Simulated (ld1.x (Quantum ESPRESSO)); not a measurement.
LDA (PZ) ultrasoft dataset for polonium, scalar-relativistic all-electron reference.

Input for ld1.x (Quantum ESPRESSO) 7.5:

```
&input
   title='Po', zed=84., rel=1, dft='PZ', iswitch=3,
   config='[Xe] 4f14 5d10 6s2 6p4',
   nld=2, rlderiv=2.25, eminld=-3.0, emaxld=5.0, deld=0.02
 /
 &inputp
   pseudotype=3, tm=.true., lloc=-2, rcloc=1.70,
   nlcc=.true., new_core_ps=.true., rcore=1.60,
   file_pseudopw='Po.UPF', file_wfcaegen='ae.wfc', file_wfcncgen='nc.wfc', file_beta='beta', file_chi='chi', file_wfcusgen='us.wfc'
 /
4
6S  1  0   2.00   0.00  1.70  2.05  0.0
6S  1  0   0.00   1.90  1.70  2.05  0.0
6P  2  1   4.00   0.00  1.70  1.90  0.0
6P  2  1   0.00   0.85  1.70  1.90  0.0
 &test
   configts(1)='6s2 6p4'
 /
```

Command:

```bash
ld1.x < Po.in > Po.out
```

Resulting log (shortened: banner, matrices, multipoles, cross overlaps and the repeated all-electron block are left out):

```
Program LD1 v.7.5
     --------------------------- All-electron run ----------------------------

     Po
     scalar relativistic calculation

     atomic number is 84.00
     dft =PZ   lsd =0 sic =0 latt =0  beta=0.20 tr2=1.0E-14
     Exchange-correlation= PZ
                           (   1   1   0   0   0   0   0)
     mesh =1283 r(mesh) =  98.90732 a.u. xmin = -7.00 dx = 0.01250
     1 Ry =  13.60569312 eV, c = 137.03599908

     n l     nl                  e(Ry)          e(Ha)          e(eV)
     1 0     1S 1( 2.00)     -6851.4144     -3425.7072    -93218.2413
     2 0     2S 1( 2.00)     -1236.6459      -618.3230    -16825.4248
     2 1     2P 1( 6.00)     -1054.9784      -527.4892    -14353.7127
     3 0     3S 1( 2.00)      -300.1086      -150.0543     -4083.1854
     3 1     3P 1( 6.00)      -248.4133      -124.2066     -3379.8349
     4 0     4S 1( 2.00)       -69.7376       -34.8688      -948.8282
     4 1     4P 1( 6.00)       -52.8045       -26.4022      -718.4413
     3 2     3D 1(10.00)      -197.2940       -98.6470     -2684.3219
     5 0     5S 1( 2.00)       -12.6510        -6.3255      -172.1251
     5 1     5P 1( 6.00)        -7.8107        -3.9054      -106.2701
     4 2     4D 1(10.00)       -33.7185       -16.8592      -458.7632
     4 3     4F 1(14.00)       -12.7511        -6.3755      -173.4875
     5 2     5D 1(10.00)        -2.4497        -1.2249       -33.3303
     6 0     6S 1( 2.00)        -1.2640        -0.6320       -17.1976
     6 1     6P 1( 4.00)        -0.4275        -0.2138        -5.8166

     final scf error:  1.8E-15 reached in  30 iterations

     Etot =  -44362.022365 Ry,  -22181.011182 Ha, -603576.062613 eV

     Ekin =   50511.673018 Ry,   25255.836509 Ha,  687246.322215 eV
     Encl = -111067.308980 Ry,  -55533.654490 Ha,-1511147.721974 eV
     Eh   =   16975.919960 Ry,    8487.959980 Ha,  230969.157456 eV
     Exc  =    -782.306364 Ry,    -391.153182 Ha,  -10643.820310 eV

     normalization and overlap integrals

     s(1S/1S) =  1.000000  <r> =   0.0155  <r2> =    0.0003  r(max) =   0.0095
     s(2S/2S) =  1.000000  <r> =   0.0654  <r2> =    0.0051  r(max) =   0.0554
     s(2P/2P) =  1.000000  <r> =   0.0597  <r2> =    0.0044  r(max) =   0.0465
     s(3S/3S) =  1.000000  <r> =   0.1688  <r2> =    0.0326  r(max) =   0.1563
     s(3P/3P) =  1.000000  <r> =   0.1712  <r2> =    0.0340  r(max) =   0.1563
     s(4S/4S) =  1.000000  <r> =   0.3703  <r2> =    0.1547  r(max) =   0.3479
     s(4P/4P) =  1.000000  <r> =   0.3957  <r2> =    0.1778  r(max) =   0.3703
     s(3D/3D) =  1.000000  <r> =   0.1552  <r2> =    0.0282  r(max) =   0.1280
     s(5S/5S) =  1.000000  <r> =   0.8084  <r2> =    0.7317  r(max) =   0.7552
     s(5P/5P) =  1.000000  <r> =   0.9204  <r2> =    0.9541  r(max) =   0.8346
     s(4D/4D) =  1.000000  <r> =   0.4145  <r2> =    0.1982  r(max) =   0.3750
     s(4F/4F) =  1.000000  <r> =   0.4291  <r2> =    0.2191  r(max) =   0.3351
     s(5D/5D) =  1.000000  <r> =   1.1758  <r2> =    1.5946  r(max) =   0.9942
     s(6S/6S) =  1.000000  <r> =   2.0490  <r2> =    4.7441  r(max) =   1.7890
     s(6P/6P) =  1.000000  <r> =   2.8130  <r2> =    9.1318  r(max) =   2.2972

     ------------------------ End of All-electron run ------------------------

     --------------------- Generating US pseudopotential ---------------------

      Generating local potential from pseudized AE potential:
      Matching radius rcloc =   1.7000
      Enforcing V''(0)=0 (lloc=-2)

      Local pseudo, rcloc= 1.681 Estimated cut-off energy=    11.40 Ry

      Computing core charge for nlcc:

       r > 1.62 : true rho core
      Core charge pseudized with two Bessel functions
      Integrated core pseudo-charge :  19.10

      Wfc   6S  rcut= 1.681  Using Troullier-Martins method
      Wfc-us  6S rcutus= 2.053  Estimated cut-off energy=    11.23 Ry

      Wfc   6S  rcut= 1.681  Using Troullier-Martins method
      Wfc-us  6S rcutus= 2.053  Estimated cut-off energy=    18.47 Ry

      Wfc   6P  rcut= 1.681  Using Troullier-Martins method
      Wfc-us  6P rcutus= 1.904  Estimated cut-off energy=    19.59 Ry

      Wfc   6P  rcut= 1.681  Using Troullier-Martins method
      Wfc-us  6P rcutus= 1.904  Estimated cut-off energy=    21.10 Ry

     ------------------- End of pseudopotential generation -------------------

     Computing logarithmic derivative in   2.25456
     Computing logarithmic derivative in   2.25456
     Computing the partial wave expansion
     R is outside the sphere for l=    0 j= 0.00
     R is outside the sphere for l=    0 j= 0.00
     R is outside the sphere for l=    1 j= 0.00
     R is outside the sphere for l=    1 j= 0.00

     ---------------------- Testing the pseudopotential ----------------------

     Po
     scalar relativistic calculation

     atomic number is 84.00   valence charge is  6.00
     dft =PZ   lsd =0 sic =0 latt =0  beta=0.20 tr2=1.0E-14
     mesh =1283 r(mesh) =  98.90732 xmin = -7.00 dx = 0.01250

     n l     nl             e AE (Ry)        e PS (Ry)    De AE-PS (Ry)
     1 0     6S   1( 2.00)       -1.26400       -1.26400        0.00000
     2 1     6P   1( 4.00)       -0.42751       -0.42751        0.00000

     eps = 2.7E-16  iter =  4

     Etot =  -44362.022365 Ry,  -22181.011182 Ha, -603576.062613 eV
     Etotps =   -50.683447 Ry,     -25.341723 Ha,    -689.583423 eV

     Ekin =       4.481705 Ry,       2.240853 Ha,      60.976704 eV
     Encl =     -32.768060 Ry,     -16.384030 Ha,    -445.832173 eV
     Ehrt =      12.721188 Ry,       6.360594 Ha,     173.080582 eV
     Ecxc =     -39.124682 Ry,     -19.562341 Ha,    -532.318414 eV
     (Ecc =     -34.330441 Ry,     -17.165221 Ha,    -467.089447 eV)
     Epseu=       4.006402 Ry,       2.003201 Ha,      54.509878 eV

     ---------------------- End of pseudopotential test ----------------------
```

Note: ghost state, extra bound levels that the all-electron valence spectrum of the same l lacks: d at -5.2 eV. A true bound ghost makes a file unfit for plane-wave use.

Generation and configuration tests took about 1.4 s on one core of a shared server CPU.

Transferability test of the new file with ld1.x, input:

```
&input
   title='Po', zed=84., rel=1, dft='PZ', iswitch=2,
   config='[Xe] 4f14 5d10 6s2 6p4'
 /
 &test
   file_pseudo='Po.UPF', nconf=10,
   configts(1)='6s2 6p4',
   configts(2)='6s2 6p3',
   configts(3)='6s2 6p2',
   configts(4)='6s2 6p1',
   configts(5)='6s1 6p4',
   configts(6)='6s1 6p5',
   configts(7)='6s0 6p6',
   configts(8)='6s2 6p3.5',
   configts(9)='6s2 6p4', lsdts(9)=1,
   configts(10)='6s2 6p3', lsdts(10)=1
 /
```

```bash
ld1.x < Po.test.in > Po.test.out
```

Pseudopotential blocks of its output, shortened (energy terms left out; the distinct warnings before each block abridged to one line each):

```
     ---------------------- Testing the pseudopotential ----------------------

     n l     nl             e AE (Ry)        e PS (Ry)    De AE-PS (Ry)
     1 0     6S   1( 2.00)       -1.26400       -1.26400        0.00000
     2 1     6P   1( 4.00)       -0.42751       -0.42751        0.00000

     eps = 2.7E-16  iter =  4

     Etot =  -44362.022365 Ry,  -22181.011182 Ha, -603576.062612 eV
     Etotps =   -50.683447 Ry,     -25.341723 Ha,    -689.583423 eV

     ---------------------- End of pseudopotential test ----------------------

          BEWARE! Errors in PS-KS equations
     Warning: n=1, l=0 expected 0 nodes, found 1
     Warning: n=2, l=1 expected 0 nodes, found 1
     ---------------------- Testing the pseudopotential ----------------------

     n l     nl             e AE (Ry)        e PS (Ry)    De AE-PS (Ry)
     1 0     6S   1( 2.00)       -1.86024       -1.87904        0.01880  !
     2 1     6P   1( 3.00)       -0.97194       -0.92365       -0.04829  !

     eps = 7.8E-15  iter = 47

     Etot =  -44361.329088 Ry,  -22180.664544 Ha, -603566.630101 eV
     Etotps =   -40.859460 Ry,     -20.429730 Ha,    -555.921275 eV
     dEtot_ae =       0.693277 Ry
     dEtot_ps =       9.823987 Ry,   Delta E=      -9.130710 Ry

     ---------------------- End of pseudopotential test ----------------------

          ---------------------- Testing the pseudopotential ----------------------

     n l     nl             e AE (Ry)        e PS (Ry)    De AE-PS (Ry)
     1 0     6S   1( 2.00)       -2.52492       -2.53447        0.00955  !
     2 1     6P   1( 2.00)       -1.57905       -1.58416        0.00511  !

     eps = 4.3E-15  iter =  7

     Etot =  -44360.058679 Ry,  -22180.029339 Ha, -603549.345302 eV
     Etotps =   -48.713763 Ry,     -24.356882 Ha,    -662.784512 eV
     dEtot_ae =       1.963686 Ry
     dEtot_ps =       1.969684 Ry,   Delta E=      -0.005998 Ry

     ---------------------- End of pseudopotential test ----------------------

          ---------------------- Testing the pseudopotential ----------------------

     n l     nl             e AE (Ry)        e PS (Ry)    De AE-PS (Ry)
     1 0     6S   1( 2.00)       -3.24083       -3.26183        0.02099  !
     2 1     6P   1( 1.00)       -2.23309       -2.24638        0.01329  !

     eps = 4.4E-16  iter =  7

     Etot =  -44358.156949 Ry,  -22179.078475 Ha, -603523.470951 eV
     Etotps =   -46.802197 Ry,     -23.401098 Ha,    -636.776328 eV
     dEtot_ae =       3.865416 Ry
     dEtot_ps =       3.881250 Ry,   Delta E=      -0.015834 Ry

     ---------------------- End of pseudopotential test ----------------------

          ---------------------- Testing the pseudopotential ----------------------

     n l     nl             e AE (Ry)        e PS (Ry)    De AE-PS (Ry)
     1 0     6S   1( 1.00)       -1.93694       -1.94376        0.00681  !
     2 1     6P   1( 4.00)       -1.02537       -1.02763        0.00225

     eps = 7.5E-15  iter = 12

     Etot =  -44360.429197 Ry,  -22180.214598 Ha, -603554.386457 eV
     Etotps =   -49.083918 Ry,     -24.541959 Ha,    -667.820730 eV
     dEtot_ae =       1.593168 Ry
     dEtot_ps =       1.599528 Ry,   Delta E=      -0.006360 Ry

     ---------------------- End of pseudopotential test ----------------------
```

The test run then stopped with an error in chargeps: “negative rho”.
